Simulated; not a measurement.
All-electron atom: At in [Hg] 6p5 (the NIST ground configuration). Method: Dirac Kohn-Sham, B86b exchange with PBE correlation, spin-unpolarised, spherical densities, finite nucleus; open shells are shared between the two j in proportion to 2j + 1; Fermi nuclear charge, rms radius 5.5391 fm; computed with a radial shooting solver on a logarithmic mesh with Libxc functionals.

Unscreened Slater integrals over Kohn-Sham orbitals (cm^-1). Large and small components are both included.

\begin{tabular}{lr}
integral & value \\ \hline
F0(6p3/2,6p3/2) & 72070 \\
F2(6p3/2,6p3/2) & 38341 \\
F0(6p3/2,6p1/2) & 77054 \\
G2(6p3/2,6p1/2) & 39430 \\
F0(6p3/2,6s1/2) & 82454 \\
G1(6p3/2,6s1/2) & 46558 \\
F0(6p3/2,5d5/2) & 90619 \\
F2(6p3/2,5d5/2) & 26190 \\
G1(6p3/2,5d5/2) & 8532.0 \\
G3(6p3/2,5d5/2) & 7550.3 \\
F0(6p1/2,6p1/2) & 83506 \\
F0(6p1/2,6s1/2) & 90845 \\
G1(6p1/2,6s1/2) & 59982 \\
F0(6p1/2,5d5/2) & 102930 \\
G3(6p1/2,5d5/2) & 12411 \\
F0(6s1/2,6s1/2) & 100930 \\
F0(6s1/2,5d5/2) & 119880 \\
G2(6s1/2,5d5/2) & 23794 \\
F0(5d5/2,5d5/2) & 173630 \\
F2(5d5/2,5d5/2) & 91320 \\
F4(5d5/2,5d5/2) & 61407 \\
\end{tabular}

Timing: the calculation behind this took 0.24 s of wall time on one thread (processor not recorded).
